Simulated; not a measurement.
Program: an electronic-structure code.

The input (input.yaml):

```yaml
crystal:
  periodic: [false, false, false]
  atoms:
    - { symbol: S, position_ang: [-0.880534, 1.113649, -1.718276] }
    - { symbol: C, position_ang: [-0.269212, 0.213763, -0.376782] }
    - { symbol: "N", position_ang: [-0.820609, -0.55891, 0.485276] }
    - { symbol: Si, position_ang: [0.955586, -0.411076, 0.772741] }
    - { symbol: H, position_ang: [-2.172753, 0.731621, -1.554292] }
    - { symbol: H, position_ang: [1.420149, 0.399771, 1.92354] }
    - { symbol: H, position_ang: [1.828573, -1.556819, 0.421995] }
basis:
  gaussian: { orbitals: def2-SVP }
hamiltonian:
  xc: pbe0
  dispersion: d4
neb:
  order_check: false
  images: 2
  f_tol: 0.05
  max_iterations: 8
  climbing: true
  final_atoms:
    - { symbol: S, position_ang: [-1.76046964, 0.63362433, -1.3262633] }
    - { symbol: C, position_ang: [-0.64850771, -0.0276014, -0.16345068] }
    - { symbol: "N", position_ang: [-0.86035495, -0.8254953, 0.815096] }
    - { symbol: Si, position_ang: [0.88323652, -0.37488117, 0.70642473] }
    - { symbol: H, position_ang: [-0.83075477, 1.34643985, -1.99527845] }
    - { symbol: H, position_ang: [1.43337259, 0.56706972, 1.71071912] }
    - { symbol: H, position_ang: [1.84467796, -1.38715704, 0.20695458] }
  initial_path:
    images:
      - { positions_ang: [[-0.880534, 1.113649, -1.718276], [-0.269212, 0.213763, -0.376782], [-0.820609, -0.55891, 0.485276], [0.955586, -0.411076, 0.772741], [-2.172753, 0.731621, -1.554292], [1.420149, 0.399771, 1.92354], [1.828573, -1.556819, 0.421995]] }
      - { positions_ang: [[-1.04296884, 0.67960576, -1.74566099], [-0.35585147, -0.00565988, -0.4233991], [-0.79248273, -0.80131962, 0.46470552], [1.02868885, -0.26576963, 0.6226288], [-1.82192456, 1.30288365, -1.30284102], [1.16778521, 0.47806606, 1.87304783], [1.87795354, -1.45580733, 0.46572095]] }
      - { positions_ang: [[-1.33628072, 0.51959754, -1.61499009], [-0.48228337, -0.08611468, -0.35228866], [-0.80573138, -0.89018139, 0.57464552], [1.00457236, -0.25370468, 0.60052337], [-1.37459181, 1.50782327, -1.4498365], [1.17219308, 0.5338323, 1.80210754], [1.88332186, -1.39925335, 0.39404081]] }
      - { positions_ang: [[-1.76046964, 0.63362433, -1.3262633], [-0.64850771, -0.0276014, -0.16345068], [-0.86035495, -0.8254953, 0.815096], [0.88323652, -0.37488117, 0.70642473], [-0.83075477, 1.34643985, -1.99527845], [1.43337259, 0.56706972, 1.71071912], [1.84467796, -1.38715704, 0.20695458]] }
  n_images: 5
```

Run as:

```bash
$ dft run input.yaml --threads 1 --pin off --max-ram 2048MiB --backend cpu --events-out ev --progress --plain --runs-dir out
```

What happens when this is run?

The program refused the input.

```
Error: YAML parse error: error: line 36 column 3: unknown field `n_images`, expected one of images, spring, climbing, order_check, relax_end_points, f_tol, exx_force_gate, max_iterations, max_displacement, density_extrapolation, optimiser, initial_path, freeze_fraction, magnetization_jump, magnetization_bend, levels_near_fermi, parallel_images, constraints, final_atoms
  --> <input>:36:3
   |
34 |       - { positions_ang: [[-1.33628072, 0.51959754, -1.61499009], […
35 |       - { positions_ang: [[-1.76046964, 0.63362433, -1.3262633], [-…
36 |   n_images: 5
   |   ^ unknown field `n_images`, expected one of images, spring, climbing, order_check, relax_end_points, f_tol, exx_force_gate, max_iterations, max_displacement, density_extrapolation, optimiser, initial_path, freeze_fraction, magnetization_jump, magnetization_bend, levels_near_fermi, parallel_images, constraints, final_atoms
```

Run time: the PBE0-D4/def2-SVP path search behind this (7 atoms in its input) lasted 0.02 s of wall time on one thread of Intel Xeon at 2.7 GHz. The host was shared, and the program was a development build.
